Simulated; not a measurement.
Reactions of C₂H₅ClN₂, SMILES `CN=C(N)Cl`.

Computed with an electronic-structure code on PBE0-D4/def2-TZVP structures; ΔE is electronic, products minus reactants. CBS: MP2 limit from def2 TZ/QZ plus the TZ coupled-cluster correction, frozen cores. This one scheme is used for every species, atoms too. For atomizations the MP2-based limit and the directly extrapolated one differ by several kJ/mol either way, and by 10 to 25 for some Ge, Se and Sn compounds, so smaller differences from it don't rank the levels. Double bonds are as drawn, so ΔE can hold a change between cis and trans. DFT in def2-TZVPP. No spin–orbit coupling; open shells (•) take unrestricted orbitals. Spin–orbit coupling would lower the free atoms: a little for C, Cl. Elements past krypton have def2 core potentials. For Sn, V outer-core shells are correlated without core-valence functions, so the limit isn't a true one: a few kJ/mol of doubt a bond, and 10 to 20 or more in all where bonds break to atoms. Scalar relativity is left out up to krypton. One conformer a species, not always the lowest.

| reaction | MP2/CBS(def2) (kJ/mol) | revPBE-D4 (kJ/mol) | ωB97X-V (kJ/mol) |
| --- | --- | --- | --- |
| `C/N=C(/N)Cl` + `[NH]=[V]([NH2])([NH2])[NH2]` → `C[N]=[V]([NH2])([NH2])[NH2]` + `N=C(N)Cl` | -45 | -21 | -20 |
| `C/N=C(/N)Cl` + H₂ → `C/N=C/Cl` + NH₃ | -19 | -5 | -22 |
| `C/N=C(/N)Cl` + H₂O → `C/N=C(\N)O` + HCl | -10 | -11 | -31 |
| `C/N=C(/N)Cl` + HCl → `CN=C(Cl)Cl` + NH₃ | 47 | 48 | 54 |
| `C/N=C(/N)Cl` + `[NH2][SnH]([F])[Cl]` → `C[NH][SnH]([F])[Cl]` + `N=C(N)Cl` | 19 | 19 | 16 |
| `C/N=C(/N)Cl` → 2 C• + Cl• + 5 H• + 2 N• | 3826 | 3803 | 3770 |
| `C/N=C(/N)Cl` → `[CH2]` (triplet) + `N=C(N)Cl` | 424 | 408 | 421 |
| `C/N=C(/N)Cl` + H₂ → `C/N=C\N` + HCl | -44 | -32 | -51 |

Question: Give the CCSD(T)/CBS values in the same order. (Best estimate.)

Answer: The calculation gave: -22, -28, -19, 48, 17, 3740, 411, -54 kJ/mol.

Largest T1 diagnostic: 0.032, for `[NH]=[V]([NH2])([NH2])[NH2]`, so its coupled-cluster energy is less sure.

Wall times of runs on species here (2 to 15 atoms): revPBE-D4/def2-TZVPP single point (15 runs), 0.1 to 6.5 s each on 2 to 4 threads, plus one NVIDIA H100 GPU for one of the runs; PBE0-D4/def2-TZVP vibrational analysis (15 runs), 0.15 s to 3.5 min each on 2 to 4 threads, plus one NVIDIA H100 GPU for 2 of the runs. They ran on various AMD EPYC, Arm Neoverse and Intel Xeon processors (where recorded). Some hosts and some GPUs were shared with other jobs. The program was a development build.
